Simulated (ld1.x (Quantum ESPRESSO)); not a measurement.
# Debugging a pseudopotential input (xenon, ld1.x (Quantum ESPRESSO) 7.5)

Command:

```bash
ld1.x < Xe.in > Xe.out
```

Input:

```
&input
   title='Xe', zed=54., rel=2, dft='BLYP', iswitch=3,
   config='[Kr] 4d10 5s2 5p4.5 5d-2', rel_dist='average',
   nld=5, rlderiv=1.90, eminld=-4.0, emaxld=5.0, deld=0.02
 /
 &inputp
   pseudotype=2, tm=.true., lloc=-1, rcloc=1.30,
   nlcc=.false.,
   file_pseudopw='Xe.UPF', file_wfcaegen='ae.wfc', file_wfcncgen='nc.wfc', file_beta='beta', file_chi='chi'
 /
3
5S  1  0   2.00   0.30  1.30  1.30  0.0
5P  2  1   4.50   0.00  1.75  1.75  0.0
5D  3  2  -2.00   0.40  1.60  1.60  0.0
 &test
   configts(1)='5s2 5p4.5'
 /
```

Output:

```
Program LD1 v.7.5

 %%%%%%%%%%%%%%%%%%%%%%%%%%%%%%%%%%%%%%%%%%%%%%%%%%%%%%%%%%%%%%%%%%%%%%%%%%%%%%
     Error in routine ld1_readin (1):
     unbound states must be empty
 %%%%%%%%%%%%%%%%%%%%%%%%%%%%%%%%%%%%%%%%%%%%%%%%%%%%%%%%%%%%%%%%%%%%%%%%%%%%%%

     stopping ...
```

Problem. This input was made by a single change from one that runs to its end. What was changed?

Solution. The change: an energy typed for the occupied state 5S. The program refuses the input: "ld1_readin: unbound states must be empty".
